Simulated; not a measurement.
Reactions of `F[SiH2]SS`.

Gas-phase electronic energies from the program, PBE0-D4/def2-TZVP geometries. CBS: MP2 limit from def2 TZ/QZ plus the TZ coupled-cluster correction, frozen cores. This one scheme is used for every species, atoms too. Functionals use def2-TZVPP. Open shells (•) are unrestricted, without spin–orbit coupling. Spin–orbit coupling would lower the free atoms: a little for F, S, Si. Bonds to Ge, Se are less sure, by a few kJ/mol each and by 10 to 20 or more in all where they break to atoms, as the def2 sets lack core-valence functions. Scalar relativity is left out up to krypton. One conformer a species, not always the lowest.

```tsv
reaction	ωB97M-V (kJ/mol)	HF/CBS(def2) (kJ/mol)
`F[SiH2]SS` + `B[SeH]` → `B[Se][SiH2]F` + `SS`	7	-4
`F[SiH2]SS` + HCl → `SS[SiH2]Cl` + H–F	38	48
`F[SiH2]SS` + `O=CO` → `O=CO[SiH2]F` + `SS`	-29	-57
`F[SiH2]SS` + `[NH2][GeH3]` → `[NH2][GeH2][SiH2]F` + `SS`	64	58
`F[SiH2]SS` + `C[NH][GeH3]` → `C[N]([GeH3])[SiH2]F` + `SS`	-21	-31
`F[SiH2]SS` → `[SH]`• + `F[SiH2][S]`•	277	122
`F[SiH2]SS` + NH₃ → `N[SiH2]SS` + H–F	78	87
`F[SiH2]SS` + CH₄ → `C[SiH2]SS` + H–F	138	155
`F[SiH2]SS` → F• + 3 H• + 2 S• + Si•	2214	1550
`F[SiH2]SS` + H₂ → `[SiH3]SS` + H–F	119	112
```

Q: Give the CCSD(T)/CBS values in the same order. (Best estimate.)

A: the program gave: 5, 34, -30, 62, -22, 276, 75, 133, 2204, 115 kJ/mol.

Largest T1 diagnostic: 0.016, for `O=CO`.

Wall-clock times of runs on species here: PBE0-D4/def2-TZVP vibrational analysis (19 runs), 0.15 s to 3.6 min each. They ran on 2 threads of various AMD EPYC, Arm Neoverse and Intel Xeon processors (where recorded), plus one NVIDIA H100 GPU for one of the runs. Some shared hosts and GPUs; development build.
